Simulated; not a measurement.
Consider the ligand exchange at the Al–O bond: `[CH3][Al]([CH3])[OH]` + `N=C=O` → `[CH3][Al]([CH3])[N]=C=O` + H₂O.

Isolated molecules relaxed with PBE0-D4/def2-TZVP; ΔE leaves out vibrations. CCSD(T)/CBS is the MP2 limit (def2-TZVPP, def2-QZVPP) plus CCSD(T) − MP2 in def2-TZVPP, frozen cores. This one scheme is used for every species. DFT in def2-TZVPP. One conformer a species, not always the lowest.

`[CH3][Al]([CH3])[OH]`:

Cartesian coordinates in Å:
```
C 0.247 -0.171 -1.826
Al 0.293 -0.272 0.116
C -0.890 0.743 1.293
O 1.471 -1.312 0.777
H 0.304 0.865 -2.176
H -0.692 -0.578 -2.219
H 1.067 -0.729 -2.283
H -0.431 1.701 1.565
H -1.107 0.219 2.228
H -1.843 0.977 0.809
H 1.580 -1.443 1.717
```

`N=C=O`:

Cartesian coordinates in Å:
```
N -0.190 0.710 -0.217
C 0.160 -0.444 -0.137
O 0.516 -1.547 -0.200
H -0.487 1.282 0.553
```

`[CH3][Al]([CH3])[N]=C=O`:

```xyz
12

C     1.444   -1.024   -0.891
Al   -0.020   -0.050   -0.068
C    -1.897   -0.106   -0.564
N     0.406    1.012    1.300
C     0.690    1.724    2.216
O     0.969    2.421    3.112
H     1.902   -1.712   -0.173
H     2.236   -0.340   -1.211
H     1.131   -1.609   -1.760
H    -2.253    0.891   -0.846
H    -2.097   -0.782   -1.399
H    -2.513   -0.425    0.283
```

H₂O:

Z-matrix (Å, degrees):
```
O
H 1 0.960
H 1 0.960 2 105.1
```

CCSD(T)/CBS gives -3.9 kcal/mol.

Q: Another level gave -3.4 kcal/mol. Which?
A. CCSD(T)/def2-TZVPP
B. BHLYP-D4/def2-TZVPP
C. HF/def2-TZVPP
D. revPBE/def2-TZVPP

A: A. CCSD(T)/def2-TZVPP -3.4, revPBE -1.8, BHLYP-D4 -4.4, HF/def2-TZVPP -5.6 kcal/mol.

Q: What do rigid-rotor, harmonic-oscillator terms from PBE0-D4/def2-TZVP frequencies (298.15 K, 1 bar) make of the CCSD(T)/CBS value? (An estimate is asked.)

A: The calculation gave: ΔZPE = +0.1 kcal/mol, ΔH = -3.0 kcal/mol, ΔS = 0 J/(mol·K), ΔG = -3.0 kcal/mol. Modes under 50 cm⁻¹ make the entropy rough.

Largest T1 diagnostic among the species: 0.018.

From BLYP to BHLYP (50 % exact exchange), in def2-TZVPP and without D4, ΔE moves by −2.8 kcal/mol. In def2-TZVPP, CCSD(T) changes the Hartree–Fock value by +2.2 kcal/mol (the triples alone add +0.4 kcal/mol) and MP2 changes it by +1.8 kcal/mol. The D4 term adds −0.7 kcal/mol with B3LYP and −0.5 kcal/mol with PBE0; it sums over pairs of atoms, weighted by their polarisabilities, and B3LYP, whose exchange is more repulsive, gets the larger term.

B3LYP here is the variant with VWN-RPA as its local correlation; programs differ in this.

CCSD(T)/CBS has its own doubt, a few kJ/mol and more with outer-core shells, so smaller differences from it don't rank the levels.

Wall times of runs on species here (3 to 12 atoms): PBE0-D4/def2-TZVPP single point (4 runs), 0.2 to 6.5 s each on 2 to 4 threads; BHLYP-D4/def2-TZVPP single point (4 runs), 0.25 to 6.5 s each on 2 to 4 threads; CCSD(T)/def2-QZVPP single point (2 runs), 1.4 to 28 s each on 2 threads; MP2/def2-QZVPP single point (2 runs), 22 to 44 s each on 2 to 4 threads; PBE0-D4/def2-TZVP vibrational analysis (4 runs), 0.8 s to 4.7 min each on 2 to 4 threads; CCSD(T)/def2-TZVPP single point (4 runs), 0.3 s to 3.5 min each on 2 to 4 threads. The processor wasn't recorded. The program was a development build.
